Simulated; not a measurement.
Consider the redistribution: `O[SiH](Cl)O[SiH2]Cl` + `FC1(Br)C[SiH2]1` → `O[SiH](F)O[SiH2]Cl` + `ClC1(Br)C[SiH2]1`.

Gas-phase electronic energies from the program, PBE0-D4/def2-TZVP geometries. CCSD(T)/CBS is the MP2 limit (def2-TZVPP, def2-QZVPP) plus CCSD(T) − MP2 in def2-TZVPP, frozen cores. Functionals use def2-TZVPP. B3LYP here is the variant with VWN-RPA as its local correlation; programs differ in this. For Br outer-core shells are correlated without core-valence functions, which leaves a few kJ/mol of doubt a bond. Scalar relativity is left out up to krypton. One conformer a species, not always the lowest.

```csv
level,ΔE (kJ/mol)
r2SCAN,-61.8
PBE0,-61.2
B3LYP,-65.2
CCSD/def2-TZVPP,-75.5
```

(1) What does CCSD(T)/CBS give? (Best estimate.)

Largest T1 diagnostic among the species: 0.011.

Answers

(1) Computed: -78.3 kJ/mol. The listed levels differ from it by 16.5, 17.1, 13.1, 2.8 kJ/mol.

From PBE to PBE0 (25 % exact exchange), in def2-TZVPP and without D4, ΔE moves by −4.3 kJ/mol. In def2-TZVPP, CCSD(T) changes the Hartree–Fock value by −5.9 kJ/mol (the triples alone add −0.1 kJ/mol) and MP2 changes it by −15.6 kJ/mol.

CCSD(T)/CBS has its own doubt, a few kJ/mol and more with outer-core shells, so smaller differences from it don't rank the levels.

Wall times of runs on species here (9 to 10 atoms): PBE0-D4/def2-TZVPP single point (4 runs), 1.6 to 3.4 s each on 2 to 4 threads, plus one NVIDIA H100 GPU for one of the runs; PBE0-D4/def2-TZVP vibrational analysis (2 runs), 67 s to 1.8 min each on 4 threads. They ran on various AMD EPYC, Arm Neoverse and Intel Xeon processors. The hosts and some GPUs were shared with other jobs. The program was a development build.
